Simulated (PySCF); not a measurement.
Ranking problems on computed properties.

Each SMILES stands for a single optimised conformer of the isolated species, non-relativistic unless stated. Electronic properties by PySCF.

The conformers computed, where there is a choice (atom-mapped SMILES and torsion angles):
- `[O:1]=[C:2]([OH:3])[CH:4]1[CH:5]=[CH:6][O:7][CH:8]=[CH:9]1`: O1–C2–C4–C5 -17°, H–O3–C2–O1 -1°
- `[CH3:1][Si:2]1([NH2:3])[CH2:4][SiH2:5][CH2:6]1`: H–N3–Si2–C1 179°, H–N3–Si2–C1 -43°
- `[NH2:1][SiH2:2][SiH2:3][O:4][SiH3:5]`: N1–Si2–Si3–O4 -176°, H–N1–Si2–Si3 175°, H–N1–Si2–Si3 -47°
- `[CH3:1][CH2:2][S:3](=[O:4])(=[O:5])[CH2:6][C:7]#[N:8]`: C1–C2–S3–O4 -65°, C2–S3–C6–C7 47°
- `[CH3:1][Si:2]([CH3:3])([Cl:4])[Si:5]([Cl:6])([Cl:7])[Cl:8]`: C1–Si2–Si5–Cl6 180°
- `[CH3:1][P:2]([CH3:3])[c:4]1[cH:5][cH:6][cH:7][cH:8][n:9]1`: C1–P2–C4–C5 -69°
- `[NH2:1][P:2]([CH2:3][SiH3:4])[c:5]1[cH:6][cH:7][cH:8][cH:9][n:10]1`: N1–P2–C3–Si4 154°, N1–P2–C5–C6 44°, H–N1–P2–C3 105°, H–N1–P2–C3 -21°
- `[CH3:1][CH2:2][CH2:3][C+:4]([CH3:5])[CH:6]1[CH2:7][CH2:8]1`: C1–C2–C3–C4 -178°, C2–C3–C4–C5 -94°, C3–C4–C6–C7 -142°
- `[CH3:1][N:2]([CH3:3])[Si@@H:4]([CH3:5])[S:6][SiH2:7][NH2:8]`: C1–N2–Si4–C5 50°, N2–Si4–S6–Si7 -170°, Si4–S6–Si7–N8 76°, H–N8–Si7–S6 175°, H–N8–Si7–S6 36°
- `[CH2+:1][CH:2][Si:3]1([OH:4])[SiH2:5][SiH2:6][SiH2:7]1`: C1–C2–Si3–O4 -1°, H–O4–Si3–C2 -6°

The conformers of `CC[Si@@H](NC)S[SiH2]N` and `N#C[C@@H]1OC[SiH2]N[Si@H]1N` aren't listed.

Problem. Rank by lowest triplet excitation (Tamm–Dancoff), highest first (TDA B3LYP/def2-SVPD at GFN2-xTB geometries).
A. `C[Si]1(N)C[SiH2]C1`
B. `Cc1cn(C)cp1`
C. `O=C(O)C1C=COC=C1`
D. `C#C[SiH](C)C`
E. `N[SiH2][SiH2]O[SiH3]`

Solution. A (5.72 eV), D (5.12 eV), E (4.86 eV), C (3.79 eV), B (3.60 eV).

Problem. Rank by lowest singlet excitation, lowest first (TDDFT B3LYP/def2-SVPD at GFN2-xTB geometries).
A. `C#C[SiH](C)C`
B. `C[Si]1(N)C[SiH2]C1`
C. `O=C(O)C1C=COC=C1`
D. `Cc1cn(C)cp1`
E. `N[SiH2][SiH2]O[SiH3]`

Solution. C (4.67 eV), E (5.13 eV), D (5.33 eV), B (5.95 eV), A (6.18 eV).

Problem. Give the two extremes of that set as wavelengths.

Solution. `O=C(O)C1C=COC=C1`: 265 nm; `C#C[SiH](C)C`: 201 nm.

Problem. Rank by HOMO–LUMO gap, lowest first (PBE0/pcSseg-1 at GFN2-xTB geometries).
A. `CCC[C+](C1CC1)C`
B. `NP(C[SiH3])c1ccccn1`
C. `CC[Si@@H](NC)S[SiH2]N`
D. `CP(C)c1ccccn1`
E. `C[Si](C)(Cl)[Si](Cl)(Cl)Cl`
F. `CCS(=O)(=O)CC#N`
G. `CN(C)[Si@@H](C)S[SiH2]N`

Solution. B (5.47 eV), D (5.60 eV), A (5.93 eV), G (6.90 eV), C (7.10 eV), E (7.63 eV), F (8.19 eV).

Problem. Rank by HOMO energy, highest first (PBE0/pcSseg-1 at GFN2-xTB geometries).
A. `CN(C)[Si@@H](C)S[SiH2]N`
B. `CC[Si@@H](NC)S[SiH2]N`
C. `N#C[C@@H]1OC[SiH2]N[Si@H]1N`
D. `C[Si](C)(Cl)[Si](Cl)(Cl)Cl`
E. `CCS(=O)(=O)CC#N`

Solution. A (-6.30 eV), B (-6.64 eV), C (-7.15 eV), D (-8.40 eV), E (-8.78 eV).

Problem. By how much do the two ends of that ranking differ?

Solution. By 2.48 eV, between `CN(C)[Si@@H](C)S[SiH2]N` and `CCS(=O)(=O)CC#N`.

Problem. Rank by smallest rotational constant, highest first (GFN2-xTB).
A. `C#C[SiH](C)C`
B. `CN(C)[Si@@H](C)S[SiH2]N`
C. `CCS(=O)(=O)CC#N`
D. `CCC[C+](C)C1CC1`
E. `[CH]([CH2+])[Si]1([SiH2][SiH2][SiH2]1)O` [radical]
F. `CC1=CN(C)C=P1`

Solution. A (2.023 GHz), F (1.303 GHz), C (1.140 GHz), D (0.941 GHz), E (0.658 GHz), B (0.554 GHz).

Problem. Give the two extremes of that set in cm⁻¹.

Solution. `CN(C)[Si@@H](C)S[SiH2]N`: 0.0185 cm⁻¹; `C#C[SiH](C)C`: 0.0675 cm⁻¹.

Problem. Rank by dipole moment, lowest first (PBE0/pcSseg-1 at GFN2-xTB geometries).
A. `CP(C)c1ccccn1`
B. `[SiH3]CP(N)c1ccccn1`
C. `CN(C)[Si@@H](C)S[SiH2]N`
D. `C[Si](C)(Cl)[Si](Cl)(Cl)Cl`

Solution. C (1.82 D), A (2.06 D), D (2.73 D), B (4.01 D).

Problem. By how much do the two ends of that ranking differ?

Solution. By 2.19 D, between `NP(C[SiH3])c1ccccn1` and `CN(C)[Si@@H](C)S[SiH2]N`.

Cost: 14 timed runs behind this (inputs of 13 to 23 atoms) took 22 s to 3.2 min of wall time each (median 74 s), on one thread of various Arm Neoverse and Intel Xeon processors (where recorded). Among them: TDDFT B3LYP/def2-SVPD (5 runs, 13 to 17 atoms), 22 s to 1.8 min each; PBE0/pcSseg-1 NMR shielding (8 runs, 14 to 23 atoms), 30 s to 2.5 min each. Each time covers all that its run computed. Some hosts were shared with other jobs, which can slow a run.
